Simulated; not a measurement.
Values are calculated unless marked as measured or tabulated.
Problem. Coulomb parameter of the 5f shell of neutral curium in the model configuration [Rn] 5f5.5 6d1 7s2 7p1.5, as a second difference U = [E(n + 0.5) + E(n - 0.5) - 2 E(n)] / (0.5)^2 with all orbitals relaxed. "Bare": the charge of the atom changes with n. "Screened": the 7p shell takes up the change at fixed total charge, which measures U(5f,5f) + U(7p,7p) - 2 U(5f,7p). Code: a radial shooting solver on a logarithmic mesh with Libxc functionals. Model: scalar-relativistic Kohn-Sham, LDA (Slater exchange, Perdew-Wang correlation), spin-unpolarised, spherical densities, point nucleus. Estimate both.

Solution. U(bare) = 11.890 eV, U(screened by 7p) = 6.217 eV, against the Slater integral F0(5f,5f) = 21.536 eV with frozen orbitals. The step up makes a negative ion, whose loosely bound charge lowers the bare value.

Run times: 5 timed runs behind this took 0.27 to 0.29 s of wall time each (median 0.28 s), on one thread (processor not recorded).
